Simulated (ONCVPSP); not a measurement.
## LDA (Perdew-Zunger) ONCV dataset for At (Z = 85), scalar-relativistic all-electron reference.

ONCVPSP 4.0.1 was run on this input:

```
# ATOM AND REFERENCE CONFIGURATION
# atsym  z   nc   nv     iexc    psfile
  At 85.00   10    5        3      upf
#
#   n    l    f
    1    0    2.00
    2    0    2.00
    2    1    6.00
    3    0    2.00
    3    1    6.00
    3    2   10.00
    4    0    2.00
    4    1    6.00
    4    2   10.00
    4    3   14.00
    5    0    2.00
    5    1    6.00
    5    2   10.00
    6    0    2.00
    6    1    2.00
#
# PSEUDOPOTENTIAL AND OPTIMIZATION
# lmax
    2
#
#   l,   rc,      ep,       ncon, nbas, qcut
    0    1.05    0.00    5    8   15.00
    1    1.30    0.00    3    6    8.50
    2    1.80    0.00    4    9    7.70
#
# LOCAL POTENTIAL
# lloc, lpopt,  rc(5),   dvloc0
    4    5    0.90    4.00
#
# VANDERBILT-KLEINMAN-BYLANDER PROJECTORs
# l, nproj, debl
    0    2    0.40
    1    2    2.40
    2    3    3.60
#
# MODEL CORE CHARGE
# icmod, fcfact, rcfact
    3    2.50    1.15
#
# LOG DERIVATIVE ANALYSIS
# epsh1, epsh2, depsh
   -9.00    5.00    0.04
#
# OUTPUT GRID
# rlmax, drl
    6.00    0.01
#
# TEST CONFIGURATIONS
# ncnf
    4
# nvcnf
#   n    l    f
    5
    5    0    2.00
    5    1    6.00
    5    2   10.00
    6    0    2.00
    6    1    5.00
#
    5
    5    0    2.00
    5    1    6.00
    5    2   10.00
    6    0    2.00
    6    1    4.00
#
    5
    5    0    2.00
    5    1    6.00
    5    2   10.00
    6    0    2.00
    6    1    3.00
#
    5
    5    0    1.00
    5    1    6.00
    5    2   10.00
    6    0    2.00
    6    1    5.00
#
```

Command:

```bash
oncvpsp.x < At.dat > At.out
```

The program printed (shortened: citation, most of the input echo, consistency checks and plot data are left out):

```
ONCVPSP  (Optimized Norm-Conservinng Vanderbilt PSeudopotential)
scalar-relativistic version 4.0.1

#   n    l    f        energy (Ha)
    1    0    2.00    -3.5243258E+03
    2    0    2.00    -6.3988995E+02
    2    1    6.00    -5.4442679E+02
    3    0    2.00    -1.5696202E+02
    3    1    6.00    -1.2989190E+02
    3    2   10.00    -1.0355053E+02
    4    0    2.00    -3.7796563E+01
    4    1    6.00    -2.8932140E+01
    4    2   10.00    -1.9074503E+01
    4    3   14.00    -8.2820836E+00
    5    0    2.00    -7.9775163E+00
    5    1    6.00    -5.4091303E+00
    5    2   10.00    -2.5641020E+00
    6    0    2.00    -1.7531491E+00
    6    1    2.00    -1.2006048E+00

Reference configufation results
  iterations    21
  all-electron total energy (Ha)   -2.28538499D+04

Begin loop to  construct optimized pseudo wave functions
and semi-local pseudopoentials for all angular momenta

Calculating optimized projector #   1

 for l=   0

    Fraction of norm inside rc  0.857957
    Optimizing pswf for qcut=  14.99 a_B^-1,  ecut= 112.33 Ha
    Residual kinetic energy error=  6.59D-06 Ha
 ERROR pspot:  first pseudo wave function has node,          program will stop
 ERROR pspot: try changing psp parameters for this l
```

The run stopped because the optimised pseudo-wave of the first projector has a node, so the radial equation cannot be inverted for a potential.

The run took about 0.16 s on one core of a shared server CPU.
